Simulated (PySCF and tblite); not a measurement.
Values are calculated unless marked as measured or tabulated.
3 diastereomers of C₂H₉ClF₂O₄Si₄, numbered alike:

| isomer | SMILES | descriptors (one enantiomer) |
| --- | --- | --- |
| A | [CH3:1][Si:2]1([CH3:3])[O:4][Si@H:5]([F:6])[O:7][Si@H:8]([Cl:9])[O:10][Si@H:11]([F:12])[O:13]1 | 5S, 8s, 11R |
| B | [CH3:1][Si:2]1([CH3:3])[O:4][Si@H:5]([F:6])[O:7][Si@@H:8]([Cl:9])[O:10][Si@H:11]([F:12])[O:13]1 | 5S, 8r, 11R |
| C | [CH3:1][Si:2]1([CH3:3])[O:4][Si@@H:5]([F:6])[O:7][SiH:8]([Cl:9])[O:10][Si@H:11]([F:12])[O:13]1 | 5R, 11R |

Each isomer is a Boltzmann average at 298.15 K over at most 2 conformers: GFN2-xTB geometries, energies PBE0/pcSseg-1 (D3(BJ) added where defined), GFN2-xTB thermal terms. Programs: PySCF with density fitting and tblite.

Rank the isomers by free energy at 298.15 K.


```
isomer  ΔG (kcal/mol)  ΔE, lowest conformer  conformers  largest weight %  rms dipole (D)
     B            0.0                   0.1           2                72            2.06
     C            0.6                   0.0           2                99            2.02
     A            1.5                   0.4           2                97            3.08
```

ΔG is for one enantiomer.

If they could interconvert freely, what would the mixture hold (chiral isomers as racemates)?

B 54 %, C 42 %, A 4 %. A racemate gains RT ln 2.

The conformer set may be incomplete (the search or the number kept was capped). At least one structure keeps an imaginary mode at the tight-binding level.

The calculation behind this (22 atoms in its input) took 15 min of wall time on one thread of Intel Xeon 6975P-C, with a peak memory of 1.8 GiB. The host was shared, so the time is rough.
